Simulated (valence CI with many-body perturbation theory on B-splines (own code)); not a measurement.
The numbers below are computed, except where a source is named.
**Ladder of approximations for Lr30+**

Method: valence CI with perturbative core correlation (CI+MBPT): five valence electrons over a frozen Dirac-Fock core [Xe] 4f14, a basis of 7 s, 7 p, 8 d, 6 f, 4 g, 1 h functions for each j, with the one-electron correlation potential Σ1, the two-electron term Σ2, the three-electron term Σ3, Breit, model QED; selected CI, second order for the rest (own B-spline code, finite nucleus).

The last digits are not significant, and no measured levels were compared; by estimate large intervals hold to a few tenths of a per cent, small ones and those within an open d or f shell to about a per cent. Only levels of the ground parity were solved; by the run's estimate the other parity begins above the list, which can be wrong where configurations are misplaced.

Each rung adds one term. CI alone is the Dirac-Coulomb CI over the frozen core; QED comes last and gives the full result, which names the levels. Energies are above (5d3/2^4 5d5/2) J=5/2 on the same rung, in eV.

Levels are named by their leading jj configuration (3d3/2^4 stands for four electrons in 3d with j = 3/2), which in mixed levels can hold well under half, so a name can repeat and another be missing. Letters in brackets count levels of one name in rising energy.

```csv
Level,CI alone,Σ1,Σ2,Σ3,Breit,QED,Full
(5d3/2^3 5d5/2^2) J=5/2 [a],18.735,+0.2104,+0.1812,+0.0658,-0.3098,+0.0517,18.934
(5d3/2^3 5d5/2^2) J=7/2 [a],22.222,+0.2106,+0.0022,-0.0112,-0.3261,+0.0513,22.149
(5d3/2^3 5d5/2^2) J=3/2 [a],22.480,+0.2102,+0.1446,-0.0312,-0.2982,+0.0513,22.557
(5d3/2^3 5d5/2^2) J=11/2,23.224,+0.2133,-0.1656,-0.0091,-0.3605,+0.0513,22.953
(5d3/2^3 5d5/2^2) J=9/2,24.362,+0.2148,-0.1340,-0.0328,-0.3478,+0.0518,24.114
(5d3/2^3 5d5/2^2) J=5/2 [b],25.142,+0.2162,-0.0192,-0.0620,-0.3293,+0.0522,25.000
(5d3/2^3 5d5/2^2) J=1/2,26.004,+0.2212,+0.0599,-0.0884,-0.3156,+0.0534,25.935
(5d3/2^3 5d5/2^2) J=7/2 [b],26.479,+0.2149,-0.1375,-0.1076,-0.3311,+0.0517,26.169
(5d3/2^3 5d5/2^2) J=3/2 [b],30.887,+0.2240,+0.1321,-0.1629,-0.3094,+0.0540,30.824
(5d3/2^2 5d5/2^3) J=5/2 [a],40.529,+0.4158,+0.3632,+0.0277,-0.6115,+0.1022,40.827
(5d3/2^2 5d5/2^3) J=7/2 [a],43.220,+0.4220,+0.1649,-0.0169,-0.6378,+0.1031,43.255
(5d3/2^2 5d5/2^3) J=11/2,43.948,+0.4242,-0.0080,-0.0035,-0.6733,+0.1032,43.791
(5d3/2^2 5d5/2^3) J=9/2 [a],44.222,+0.4227,+0.0677,-0.0262,-0.6526,+0.1029,44.136
(5d3/2^2 5d5/2^3) J=1/2 [a],44.889,+0.4237,+0.2383,-0.0675,-0.6156,+0.1034,44.972
(5d3/2^2 5d5/2^3) J=13/2,45.878,+0.4271,-0.1522,-0.0281,-0.7033,+0.1031,45.525
(5d3/2^2 5d5/2^3) J=3/2 [a],45.391,+0.4214,+0.4686,-0.0789,-0.6166,+0.1035,45.689
(5d3/2^2 5d5/2^3) J=5/2 [b],45.889,+0.4235,+0.1778,-0.0800,-0.6321,+0.1032,45.881
(5d3/2^2 5d5/2^3) J=9/2 [b],47.689,+0.4237,+0.2080,-0.0884,-0.6472,+0.1033,47.689
(5d3/2^2 5d5/2^3) J=7/2 [b],48.369,+0.4264,+0.0218,-0.1261,-0.6570,+0.1034,48.137
(5d3/2^2 5d5/2^3) J=5/2 [c],48.381,+0.4235,+0.2764,-0.1274,-0.6188,+0.1033,48.438
(5d3/2^2 5d5/2^3) J=3/2 [b],48.781,+0.4210,+0.0829,-0.1998,-0.6299,+0.1025,48.558
(5d3/2^2 5d5/2^3) J=1/2 [b],50.162,+0.4231,+0.2697,-0.2044,-0.6188,+0.1032,50.135
(5d3/2^2 5d5/2^3) J=7/2 [c],50.595,+0.4263,+0.1774,-0.1743,-0.6458,+0.1036,50.482
(5d3/2^2 5d5/2^3) J=9/2 [c],53.058,+0.4289,-0.0353,-0.1889,-0.6485,+0.1037,52.718
(5d3/2^2 5d5/2^3) J=3/2 [c],56.642,+0.4272,-0.0353,-0.2937,-0.6146,+0.1035,56.229
(5d3/2^2 5d5/2^3) J=5/2 [d],57.798,+0.4327,+0.0833,-0.2928,-0.6227,+0.1048,57.503
(5d3/2 5d5/2^4) J=5/2 [a],65.327,+0.6275,+0.6824,-0.0915,-0.9313,+0.1546,65.769
(5d3/2 5d5/2^4) J=7/2 [a],68.067,+0.6338,+0.5284,-0.1191,-0.9551,+0.1555,68.311
(5d3/2 5d5/2^4) J=3/2 [a],68.559,+0.6315,+0.6506,-0.1394,-0.9311,+0.1548,68.925
(5d3/2 5d5/2^4) J=11/2,69.115,+0.6363,+0.3428,-0.0983,-0.9906,+0.1555,69.161
(5d3/2 5d5/2^4) J=9/2,70.674,+0.6343,+0.3239,-0.1656,-0.9685,+0.1551,70.653
```

The middle columns are the shifts that each term adds.

Task: How does the ionisation energy move along the ladder, and which term matters most?

Result: CI alone 919.90, + Σ1 922.12, + Σ2 924.49, + Σ3 924.50, + Breit 924.13, + QED 924.17 eV. The largest step is Σ2, 2.37 eV, with Σ1 about as large (2.21). NIST lists 922 ± 4 eV (theoretical).

The run behind this took 4.9 min on one thread of Arm Neoverse V2. The host was shared with other jobs, which can slow a run.
